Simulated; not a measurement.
Reaction (cleavage of the Si–Zn bond): `Cl[SiH2][ZnH]` + `C=C=N` → `C=C=N[SiH2]Cl` + `[ZnH2]`

Gas-phase electronic energies from the program, PBE0-D4/def2-TZVP geometries. CCSD(T)/CBS is the MP2 limit (def2-TZVPP, def2-QZVPP) plus CCSD(T) − MP2 in def2-TZVPP, frozen cores. This one scheme is used for every species. DFT in def2-TZVPP. B3LYP here is the variant with VWN-RPA as its local correlation; programs differ in this. Scalar relativity is left out up to krypton. One conformer a species, not always the lowest.

`Cl[SiH2][ZnH]`:

```xyz
6

Cl   -2.226    0.657    0.027
Si   -0.212    0.487    0.528
Zn    0.812   -1.036   -0.995
H     0.345    1.867    0.487
H    -0.173    0.056    1.953
H     1.454   -2.030   -2.000
```

`C=C=N`:

Cartesian coordinates in Å:
```
C -0.564 -0.723 -0.319
C 0.098 0.268 0.215
N 0.631 1.197 0.794
H -1.307 -0.532 -1.081
H -0.365 -1.740 -0.009
H 1.507 1.530 0.399
```

`C=C=N[SiH2]Cl`:

Cartesian coordinates in Å:
```
C -0.801 -1.738 1.081
C -0.022 -0.936 0.405
N 0.736 -0.233 -0.220
Si 0.710 1.355 -0.880
Cl -1.059 2.336 -0.533
H -1.473 -2.406 0.561
H -0.783 -1.727 2.162
H 0.893 1.231 -2.339
H 1.798 2.118 -0.237
```

`[ZnH2]`:

Z-matrix (Å, degrees):
```
Zn
H 1 1.544
H 1 1.544 2 180.0
```

Task: Is it downhill or uphill in electronic energy at CCSD(T)/CBS, and by how much? (Best estimate.)

Result: The calculation gave: Downhill: ΔE = -50.3 kJ/mol.

Task: What do these levels give: r2SCAN-D4, PBE0-D4, B3LYP-D4, ωB97X-V, ωB97M-V, B2PLYP, r2SCAN, HF/def2-TZVPP, CCSD/def2-TZVPP, HF/def2-QZVPP, SCS-MP2/def2-QZVPP, MP2/CBS(def2)? (Best estimate.)

Result: the program gave: r2SCAN-D4 -51.7, PBE0-D4 -42.6, B3LYP-D4 -53.5, ωB97X-V -51.3, ωB97M-V -52.8, B2PLYP -54.9, r2SCAN -50.4, HF/def2-TZVPP -63.3, CCSD/def2-TZVPP -53.4, HF/def2-QZVPP -64.5, SCS-MP2/def2-QZVPP -61.6, MP2/CBS(def2) -61.1 kJ/mol.

Largest T1 diagnostic among the species: 0.016.

From PBE to PBE0 (25 % exact exchange), in def2-TZVPP and without D4, ΔE moves by −5.4 kJ/mol. The D4 term adds −5.7 kJ/mol with B3LYP and −3.3 kJ/mol with PBE0; it sums over pairs of atoms, weighted by their polarisabilities, and B3LYP, whose exchange is more repulsive, gets the larger term.

Wall times of runs on species here (3 to 9 atoms): PBE0-D4/def2-TZVPP single point (4 runs), 0.6 to 2.6 s each on 2 to 4 threads; r2SCAN-D4/def2-TZVPP single point (4 runs), 1.2 to 4.3 s each on 2 to 4 threads; wB97X-V/def2-TZVPP single point (4 runs), 1.6 to 6.5 s each on 2 to 4 threads; PBE0-D4/def2-TZVP relaxation (4 runs), 3.4 to 26 s each on 2 to 4 threads; PBE0-D4/def2-TZVP vibrational analysis (3 runs), 9 to 68 s each on 2 to 4 threads; CCSD(T)/def2-QZVPP single point, 54 s on 4 threads. They ran on various AMD EPYC, Arm Neoverse and Intel Xeon processors (where recorded). Some hosts were shared, and the program was a development build.
